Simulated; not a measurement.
Results at the PBE0-D4/def2-TZVP geometry: HOMO–LUMO gap (ωB97M-V/def2-TZVPP) 9.37 eV; HOMO–LUMO gap (PBE0/def2-TZVPP) 5.30 eV; LUMO energy (PBE0/def2-TZVPP) -1.44 eV.

Each molecule was computed in one conformer, which needn't be the lowest.

**Question.** Which molecule gave them?
A. `[Ge-]#[Se+]`
B. `COc1ccc(C(=O)O)cc1`
C. `COc1cccc(C(=O)O)c1`
D. `CCc1ncc[nH]1`

**Answer.** C. The others give `[Ge-]#[Se+]`: 9.01, 5.14, -2.45; `CCc1ncc[nH]1`: 10.59, 7.02, 0.66; `COc1ccc(C(=O)O)cc1`: 9.75, 5.70, -1.13.

Wall times of runs on species here: PBE0-D4/def2-TZVP vibrational analysis (2 runs), 10 s to 3.7 min each. They ran on 2 to 4 threads of AMD EPYC 7R13 or Arm Neoverse V1, plus one NVIDIA H100 GPU for one of the runs. Shared hosts and GPUs; development build.
